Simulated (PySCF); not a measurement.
Isomers of C5H9BO2, mass 112.070 u with the commonest isotopes. Level of theory: PBE0-D3(BJ)/def2-SVP geometry optimisation, gas phase (PySCF). One conformer each, none proved a minimum here; rigid rotors.

**Question.** Order these by rotational constant B, largest first.
A. `[CH2:1]=[CH:2][CH2:3]/[CH:4]=[CH:5]/[B:6]([OH:7])[OH:8]` with C1–C2–C3–C4 -120°, C2–C3–C4–C5 123°, C5–B6–O7–H 0°, C5–B6–O8–H 178°
B. BMe2(malonaldehydate) (`CB1(C)OC=CC=O->1`)
C. `[CH3:1][CH2:2][C:3]1=[CH:4][CH:5]=[O+:6][BH2-:7][O:8]1` with C1–C2–C3–C4 167°, C3–C4–C5–O6 -13°, C5–O6–B7–O8 37°, O6–B7–O8–C3 -38°, C2–C3–O8–B7 -168°

**Answer.** B (1862 MHz), C (1478 MHz), A (744.4 MHz).

**Question.** Order these by out-of-plane moment Σ m c² = (Ia + Ib − Ic)/2, smallest first.
A. `CB1(C)OC=CC=O->1` (BMe2(malonaldehydate))
B. `[CH2:1]=[CH:2][CH2:3]/[CH:4]=[CH:5]/[B:6]([OH:7])[OH:8]` with C1–C2–C3–C4 -120°, C2–C3–C4–C5 123°, C5–B6–O7–H 0°, C5–B6–O8–H 178°
C. `[CH3:1][CH2:2][C:3]1=[CH:4][CH:5]=[O+:6][BH2-:7][O:8]1` with C1–C2–C3–C4 167°, C3–C4–C5–O6 -13°, C5–O6–B7–O8 37°, O6–B7–O8–C3 -38°, C2–C3–O8–B7 -168°

**Answer.** C (10.07 u·Å²), B (31.82 u·Å²), A (63.42 u·Å²).

**Question.** Order these by radius of gyration √(Σ m r²/M), largest first.
A. `CB1(C)OC=CC=O->1` (BMe2(malonaldehydate))
B. `[CH3:1][CH2:2][C:3]1=[CH:4][CH:5]=[O+:6][BH2-:7][O:8]1` with C1–C2–C3–C4 167°, C3–C4–C5–O6 -13°, C5–O6–B7–O8 37°, O6–B7–O8–C3 -38°, C2–C3–O8–B7 -168°
C. `[CH2:1]=[CH:2][CH2:3]/[CH:4]=[CH:5]/[B:6]([OH:7])[OH:8]` with C1–C2–C3–C4 -120°, C2–C3–C4–C5 123°, C5–B6–O7–H 0°, C5–B6–O8–H 178°

**Answer.** C (2.577 Å), B (1.981 Å), A (1.809 Å).

| SMILES | point group | Ia (u·Å²) | Ib (u·Å²) | Ic (u·Å²) | κ | μa (D) | μb (D) | μc (D) |
| --- | --- | --- | --- | --- | --- | --- | --- | --- |
| C=CC/C=C/B(O)O | C1 | 97.39 | 678.91 | 712.66 | -0.98 | 0.09 | 1.04 | 0.25 |
| CCC1=CC=[O+][BH2-]O1 | C1 | 107.76 | 341.95 | 429.58 | -0.83 | 2.42 | 4.25 | 0.49 |
| CB1(C)OC=CC=O->1 | near Cs | 158.93 | 271.36 | 303.44 | -0.74 | 3.87 | 0.00 | 0.03 |

Cost: 3 timed runs behind this (PBE0-D3(BJ)/def2-SVP geometry optimisation; inputs of 17 atoms) took 66 s to 4.8 min of wall time each, on one thread of Arm Neoverse V2 or Intel Xeon 6975P-C. The hosts were shared, so the times are rough.
